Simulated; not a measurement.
Values are calculated unless marked as measured or tabulated.
Species: neutral niobium. Configuration: [Kr] 4d4 5s1. Code: a radial shooting solver on a logarithmic mesh with Libxc functionals. Model: scalar-relativistic Kohn-Sham, TASK exchange with Perdew-Wang LDA correlation, spin-polarised, spherical densities, finite nucleus; open shells are filled with parallel spins first (spin-orbit coupling, left out, can overturn this in heavy ions); meta-GGA in the generalised Kohn-Sham scheme; Fermi nuclear charge, rms radius 4.324 fm.

Local quantities along the radius. ELF = 1/(1 + alpha^2) is the electron localisation function; alpha = (tau - tau_W)/tau_unif compares the Pauli kinetic energy density with that of the uniform gas (summed over spins). tau is taken from the large components.

r (bohr),ELF,alpha
0.003372,0.999,0.02396
0.004497,0.999,0.02683
0.005998,0.999,0.03159
0.007999,0.998,0.03964
0.01076,0.997,0.05446
0.01434,0.993,0.08246
0.01913,0.980,0.1421
0.02552,0.926,0.2835
0.03431,0.707,0.6430
0.04576,0.381,1.276
0.06103,0.326,1.438
0.0814,0.569,0.8709
0.1086,0.764,0.5564
0.146,0.685,0.6779
0.1947,0.333,1.416
0.2597,0.377,1.285
0.3463,0.718,0.6263
0.4656,0.755,0.5690
0.621,0.391,1.249
0.8283,0.223,1.866
1.105,0.708,0.6424
1.473,0.724,0.6174
1.981,0.466,1.071
2.642,0.364,1.321
3.524,0.421,1.173
4.7,0.337,1.404
6.319,0.091,3.165
8.428,0.006,13.22
11.24,0.000,111.3

On this mesh the ELF has minima near r = 0.053, 0.22, 0.72, 2.6 bohr, which separate the shells, and maxima near 0.13 (0.76), 0.40 (0.78), 1.3 (0.77), 3.5 (0.42).

The calculation behind this took 0.21 s on one thread of Arm Neoverse V2. The host was shared, so the time is rough.
